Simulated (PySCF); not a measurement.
Molecule: SMILES C1(F)=CC(F)=C[P@@H]1=[Se], C$_{4}$H$_{3}$F$_{2}$PSe.

Geometry (Å), atoms numbered from 1 in this order:
```xyz
11

F     2.3678   -0.6022   -1.0589
C     1.1855   -0.3357   -0.5083
C     0.1678   -1.2123   -0.4751
P    -1.2709   -0.4029    0.2511
Se   -2.9874   -0.1963   -0.8871
C    -0.2538    1.0851    0.6014
F    -0.7335    2.1560    1.2183
C     0.9819    0.9644    0.0990
H     0.1742   -2.1929   -0.9166
H    -1.3834   -0.9715    1.5285
H     1.7573    1.7110    0.1217
```

Frames of a GFN2-xTB Langevin trajectory at 300 K; GIAO PBE0/pcSseg-1 shieldings in PySCF 2.14, gas phase, non-relativistic; equivalent atoms averaged within each frame.

δ = σ(ref) − σ, references computed at the same level: ¹⁹F (170.95 ppm) against CFCl3; ¹³C (186.93 ppm) and ¹H (31.72 ppm) against TMS; ³¹P (318.38 ppm) vs H3PO4; ⁷⁷Se (1758.31 ppm) against Me2Se. The references are static minima.

Question: How do the shifts (ppm) fluctuate along the trajectory?

Answer: 
```csv
time (fs),F1,F7,C2,C6,C8,C3,P4,Se5,H10,H11
optimised geometry,-89.9,-112.7,176.7,182.1,118.0,100.6,-10.1,-612,7.99,6.25
250,-92.9,-119.7,177.8,176.4,116.5,95.5,-23.3,-630,8.53,5.77
425,-90.4,-95.2,173.8,189.0,113.2,107.2,18.5,-483,9.67,6.03
625,-79.5,-95.8,167.1,190.9,118.6,90.3,-6.1,-620,7.97,6.37
800,-98.4,-126.1,175.8,171.5,120.0,109.7,-14.0,-689,8.87,6.80
1000,-81.0,-88.0,176.9,198.9,116.6,104.8,8.6,-462,8.44,6.72
mean of frames,-88.4,-105.0,174.3,185.3,117.0,101.5,-3.3,-577,8.70,6.34
standard deviation,8.0,16.8,4.3,11.2,2.6,8.3,16.9,99,0.63,0.44
```

5 frames give an uncertainty of the mean of about the standard deviation over 2.2 at best, since frames this close in time may not be independent; classical motion lacks zero-point vibration, and the reference would need the same averaging.

Run times: 6 timed runs behind this (PBE0/pcSseg-1 NMR shielding; inputs of 11 atoms) needed 41 to 81 s of wall time each (median 65 s), on one thread of Arm Neoverse V1 or Intel Xeon at 2.5 GHz. The hosts were shared, so the times are rough.
